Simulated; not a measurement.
Species: the protactinium ion Pa4+. Configuration: [Xe] 4f14 5d10 5f1 6s1 6p6 7p1 (not the ground configuration).

All-electron calculation, Dirac Kohn-Sham, exchange-only PBE, spin-unpolarised, spherical densities, finite nucleus; open shells fill j = l - 1/2 first; Fermi nuclear charge, rms radius 5.6995 fm. Program: a radial shooting solver on a logarithmic mesh with Libxc functionals.

Energy parts (hartree):
part                   energy
total             -27276.3618
kinetic            33174.5689
electron-nucleus  -70044.6126
Hartree            10055.4550
exchange            -461.7731

Orbitals (lengths in bohr, moments of r in powers of bohr; <r^-3> diverges for s and p1/2; r(90%) holds 90 % of the orbital's charge):
orbital	occ.	eigenvalue (hartree)	r(90%)	<r^2>	<r^-3>
1s1/2	2	-4140.713	0.0257	0.0002703	-
2s1/2	2	-771.4978	0.0909	0.003988	-
2p1/2	2	-744.4428	0.0788	0.002751	-
2p3/2	4	-611.2238	0.0922	0.003918	33960
3s1/2	2	-195.2031	0.221	0.02579	-
3p1/2	2	-182.7454	0.213	0.02317	-
3p3/2	4	-152.1436	0.238	0.02931	8381
3d3/2	4	-132.0654	0.213	0.02203	1490
3d5/2	6	-125.8183	0.220	0.02367	1154
4s1/2	2	-50.54815	0.467	0.1200	-
4p1/2	2	-44.92438	0.470	0.1198	-
4p3/2	4	-36.99035	0.521	0.1476	2196
4d3/2	4	-27.93720	0.531	0.1476	365.0
4d5/2	6	-26.47305	0.546	0.1566	275.2
4f5/2	6	-14.58714	0.559	0.1517	67.28
4f7/2	8	-14.20963	0.567	0.1562	63.05
5s1/2	2	-12.36508	0.964	0.5205	-
5p1/2	2	-10.19624	1.01	0.5671	-
5p3/2	4	-8.34248	1.12	0.6984	511.6
5d3/2	4	-5.14717	1.29	0.8898	70.02
5d5/2	6	-4.87092	1.33	0.9455	52.18
6s1/2	1	-3.12925	2.06	2.389	-
6p1/2	2	-2.46901	2.28	2.886	-
6p3/2	4	-2.11571	2.54	3.575	96.70
5f5/2	1	-1.56979	2.07	2.101	6.230
5f7/2	0	-1.53648	2.11	2.176	5.764
6d3/2	0	-1.28980	3.30	5.889	10.01
6d5/2	0	-1.25037	3.39	6.227	7.499
7s1/2	0	-1.15882	4.26	10.30	-
7p1/2	1	-0.96304	4.78	12.96	-
7p3/2	0	-0.87898	5.19	15.33	23.84

The highest occupied level is 7p1/2 at -26.206 eV. The configuration is held as typed, so some empty levels lie below it. The density falls to 0.001 e/bohr^3 at r = 4.36 bohr. Summed over all electrons, <r^2> = 56.95 bohr^2, which gives a Langevin (diamagnetic) susceptibility term of -45.1 x 10^-6 cm^3/mol. The electron density at the nucleus is 5.722e+06 e/bohr^3.

The calculation behind this needed 0.27 s of wall time on one thread (processor not recorded).
